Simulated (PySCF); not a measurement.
Structure problem from calculated spectra and properties.

Formula: C7H10N2.

* 1H NMR: chemical shifts (computed TMS as zero) by class: 7.42 (1 H), 7.32 (1 H), 6.83 (1 H), 6.47 (1 H), 4.76 (1 H), 3.06 (2 H), 2.13 (3 H) ppm [GIAO PBE0/pcSseg-1]
* 13C NMR: chemical shifts (computed TMS as zero) by class: 150.9 (1 C), 136.1 (1 C), 133.4 (1 C), 120.9 (1 C), 120.0 (1 C), 107.8 (1 C), 19.2 (1 C) ppm [GIAO PBE0/pcSseg-1]
* Dipole: 0.75 D [PBE0/pcSseg-1]
* Rotational structure: rotational constants A, B, C: 2.490, 1.522, 0.955 GHz [GFN2-xTB]
* NMR, other nuclei: isotropic shieldings of nuclei other than C and H, by class: 163 (1 N), 198 (1 N) ppm [GIAO PBE0/pcSseg-1]

Electronic properties: PySCF, gas phase, density fitting. Levels stand in brackets. Isolated species at its GFN2-xTB geometry (one conformer only). GFN2-xTB frequencies show an imaginary mode (294i cm⁻¹), so this geometry is no minimum at that level. NMR classes are plain means over equivalent atoms (diastereotopic ones count apart unless rotation or inversion swaps them), as if these changed places fast.

Task: Propose a structure and show how it fits.

Result: Numbering: `[CH3:1][c:2]1[cH:3][cH:4][cH:5][cH:6][c:7]1[NH:8][NH2:9]`. Its formula, C7H10N2, gives 4 degrees of unsaturation: 1 ring and 3 π bonds in the structure found (Kekulé form). 7 carbons fall into 7 classes; from least to most shielded: aromatic carbon bearing nitrogen [C7] (150.9 ppm), aromatic CH carbon [C3] (136.1 ppm), aromatic CH carbon [C5] (133.4 ppm), aromatic CH carbon [C4] (120.9 ppm), substituted aromatic carbon [C2] (120.0 ppm), aromatic CH carbon [C6] (107.8 ppm), benzylic-type carbon [C1] (19.2 ppm). Hydrogen classes from least to most shielded: 1 H on an aromatic CH carbon, C5 (7.42 ppm), 1 H on an aromatic CH carbon, C3 (7.32 ppm), 1 H on an aromatic CH carbon, C4 (6.83 ppm), 1 H on an aromatic CH carbon, C6 (6.47 ppm), 1 H on a hydrazine nitrogen, N8 (4.76 ppm), 2 H on a hydrazine nitrogen, N9 (3.06 ppm), 3 H on a benzylic-type carbon, C1 (2.13 ppm). The other shieldings belong to: 163 ppm, hydrazine nitrogen [N8]; 198 ppm, hydrazine nitrogen [N9]. The optimised geometry has point group Cs and is an asymmetric top. Structure: `Cc1ccccc1NN`. Computed isomers that give other values at the same levels: `CCNc1ccccn1` (13C chemical shifts (computed TMS as zero) by class: 162.1 (1 C), 155.1 (1 C), 143.2 (1 C), 115.9 (1 C), 111.4 (1 C), 37.6 (1 C), 18.0 (1 C) ppm); `CN(C)c1cccnc1` (13C chemical shifts (computed TMS as zero) by class: 147.0 (1 C), 142.9 (1 C), 137.6 (1 C), 128.3 (1 C), 120.0 (1 C), 42.2 (2 C) ppm); `CN(C)c1ccccn1` (13C chemical shifts (computed TMS as zero) by class: 160.8 (1 C), 154.6 (1 C), 143.6 (1 C), 114.4 (1 C), 105.3 (1 C), 36.5 (2 C) ppm). The assignments are read from this structure; whether some other isomer fits the data as well wasn't checked.

The values belong to the conformer `[CH3:1][c:2]1[cH:3][cH:4][cH:5][cH:6][c:7]1[NH:8][NH2:9]`: C6–C7–N8–N9 0°, H–N9–N8–C7 60°, H–N9–N8–C7 -60°.

Time and hardware: 4 timed runs behind this (PBE0/pcSseg-1 NMR shielding; inputs of 19 atoms) needed 32 to 92 s of wall time each, on one thread (processor not recorded).
